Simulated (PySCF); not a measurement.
## Unknowns

[PySCF 2.14.0 with density-fitted response routines: structure optimised with GFN2-xTB; σ from GIAO-PBE0/pcSseg-1; gas phase; one conformer; non-relativistic Hamiltonian; fast rotation and ring inversion assumed for equivalent nuclei]

Shifts are taken against calculated references (same method and geometry level): ¹H (σ = 31.72 ppm), ¹³C (σ = 186.93 ppm) against TMS. Splittings of carbon signals by F and P are missing where no couplings were computed. Where no couplings were computed, multiplicities follow the n + 1 count of equivalent neighbours, and m marks all less simple cases (inequivalent or close neighbours, rings, F or P nearby). Shifts are as computed. Against solution values, carbons near 30 ppm lie about +3 ppm off and those near 130 ppm about +5 ppm. Of 1211 compounds with measured shifts, 218 miss one by over three times the rms of a fit or turn the order of signals round; such compounds aren't used in these exercises.

(1) C$_{7}$H$_{13}$OP. ¹H NMR (300 MHz, computed): δ 6.10 (m, 1H), 5.40 (m, 1H), 5.25 (m, 1H), 3.96 (m, 4H), 2.44 (m, 2H), 1.47 (m, 4H). ¹³C{¹H} NMR (computed): δ 142.4 (CH), 122.1 (CH2), 70.5 (CH2), 46.7 (CH2), 32.4 (CH2). Identify the compound.

(2) C$_{7}$H$_{13}$OP. ¹H NMR (500 MHz, computed): δ 2.04 (m, 2H), 1.87 (m, 1H), 1.84 (m, 2H), 1.71 (m, 2H), 1.57 (m, 2H), 1.43 (m, 2H), 1.15 (m, 2H). ¹³C{¹H} NMR (computed): δ 40.3 (CH), 34.3 (CH2), 33.4 (CH2), 26.5 (CH2). What is it?

(3) C$_{7}$H$_{4}$F$_{2}$O$_{2}$. ¹H NMR (600 MHz, computed): δ 7.35 (m, 1H), 6.80 (m, 1H), 4.06 (m, 1H), 1.83 (d, 1H). ¹³C{¹H} NMR (computed): δ 176.3, 151.8, 124.7, 116.6, 80.8, 79.5, 37.6. Identify the compound.

## Answers

(1) `C=CCP1CCOCC1`. 5 carbon signals for 7 carbons: some carbons are equivalent by symmetry or fast rotation. Carbon types of the structure: 1 × CH, 6 × CH2, which accounts for all hydrogens. δC 142.4: alkene CH; the olefinic region. δC 122.1: terminal =CH2 carbon; as expected for a trigonal carbon in a double bond. δC 70.5: sp3 CH2 bonded to O; pulled downfield by the heteroatom. δH 3.96: hydrogen on an sp3 CH2 bonded to O; its carbon carries O, hence the downfield position.

This is the structure that produced the data.

(2) SMILES O=[P@]12CCC[C@H]1CCC2. 4 carbon signals for 7 carbons: some carbons are equivalent by symmetry or fast rotation. Carbon types of the structure: 1 × CH, 6 × CH2, which accounts for all hydrogens. δC 34.3, 26.5: sp3 CH2 in a ring; a saturated carbon with 2 carbon neighbours and no heteroatom attached. δH 2.04, 1.84, 1.57, 1.15: hydrogen on an sp3 CH2 in a ring. δH 1.87: hydrogen on an sp3 CH bonded to P. δH 1.71, 1.43: hydrogen on an sp3 CH2 bonded to P.

The data come from this structure; uniqueness wasn't tested.

(3) SMILES C1(C(F)F)=COC(=O)[C@H]1C#C. Rings plus π bonds: 5 (1 ring in the answer). 7 carbon signals for 7 carbons: no two carbons are equivalent. Carbon types of the structure: 3 × C, 4 × CH, which accounts for all hydrogens. δC 176.3: ester carbonyl carbon; it is a carbonyl in resonance with an O or N lone pair, the region of acids, esters and amides. δC 151.8: alkene carbon bearing oxygen; an sp2 carbon further deshielded by the attached heteroatom. δC 116.6: allylic sp3 CH bonded to 2 F; 2 electronegative neighbours deshield it. δC 79.5: alkyne carbon; the triple bond shields along its axis, which puts it between sp3 and sp2 carbons.

The shifts were computed for this structure.

Cost: 3 timed runs behind this (PBE0/pcSseg-1 NMR shielding; inputs of 15 to 22 atoms) took 37 s to 2.9 min of wall time each, on one thread of Arm Neoverse V1 (where recorded). Some hosts were shared, so the times are rough.
